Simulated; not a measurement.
Polarisabilities and homonuclear dispersion coefficients (atomic units). Level of theory: scalar-relativistic Kohn-Sham, LB94 model potential, spin-polarised, spherical densities, finite nucleus; open shells are filled with parallel spins first (spin-orbit coupling, left out, can overturn this in heavy ions); Fermi nuclear charge, rms radius of each element as measured or else 0.836 A^(1/3) + 0.57 fm (a radial shooting solver on a logarithmic mesh with Libxc functionals). Response by self-consistent Sternheimer equations with the Hartree and adiabatic LDA kernel, the relativistic mass of each level held fixed and spin-orbit coupling left out. For heavy and open-shell atoms this level of theory can miss by tens of per cent. "Uncoupled" leaves out the induced potential. Quadrupole and octupole values are given only where no p, d or f shell is open.

[
 {"species": "Br2+", "configuration": "[Ar] 3d10 4s2 4p3", "alpha1 (bohr^3)": "8.153", "alpha1, uncoupled": "12.66", "alpha2 (bohr^5)": "-", "alpha3 (bohr^7)": "-", "C6": "39.26", "C8": "-", "recommended alpha1": "-"},
 {"species": "Co", "configuration": "[Ar] 3d7 4s2", "alpha1 (bohr^3)": "39.65", "alpha1, uncoupled": "70.91", "alpha2 (bohr^5)": "-", "alpha3 (bohr^7)": "-", "C6": "294.4", "C8": "-", "recommended alpha1": "55 +/- 4"},
 {"species": "Er+", "configuration": "[Xe] 4f12 6s1", "alpha1 (bohr^3)": "47.78", "alpha1, uncoupled": "70.93", "alpha2 (bohr^5)": "-", "alpha3 (bohr^7)": "-", "C6": "350.1", "C8": "-", "recommended alpha1": "-"},
 {"species": "Ac+", "configuration": "[Rn] 7s2", "alpha1 (bohr^3)": "83.08", "alpha1, uncoupled": "142.9", "alpha2 (bohr^5)": "2788", "alpha3 (bohr^7)": "28710", "C6": "1111", "C8": "89680", "recommended alpha1": "-"},
 {"species": "Tl", "configuration": "[Hg] 6p1", "alpha1 (bohr^3)": "49.23", "alpha1, uncoupled": "73.06", "alpha2 (bohr^5)": "-", "alpha3 (bohr^7)": "-", "C6": "471.6", "C8": "-", "recommended alpha1": "50 +/- 2"},
 {"species": "Ne", "configuration": "[Ne]", "alpha1 (bohr^3)": "2.594", "alpha1, uncoupled": "2.986", "alpha2 (bohr^5)": "7.248", "alpha3 (bohr^7)": "40.87", "C6": "6.110", "C8": "85.23", "recommended alpha1": "2.6611 +/- 3e-05"},
 {"species": "Np", "configuration": "[Rn] 5f4 6d1 7s2", "alpha1 (bohr^3)": "108.1", "alpha1, uncoupled": "204.8", "alpha2 (bohr^5)": "-", "alpha3 (bohr^7)": "-", "C6": "-", "C8": "-", "recommended alpha1": "151 +/- 20"},
 {"species": "Am3+", "configuration": "[Rn] 5f6", "alpha1 (bohr^3)": "8.894", "alpha1, uncoupled": "18.96", "alpha2 (bohr^5)": "-", "alpha3 (bohr^7)": "-", "C6": "-", "C8": "-", "recommended alpha1": "-"}
]

Recommended values: Schwerdtfeger and Nagle, table of static dipole polarisabilities (2023 update), measured or computed.

Time and hardware: 8 timed runs behind this took 0.5 to 6.5 s of wall time each (median 3.9 s), on one thread (processor not recorded).
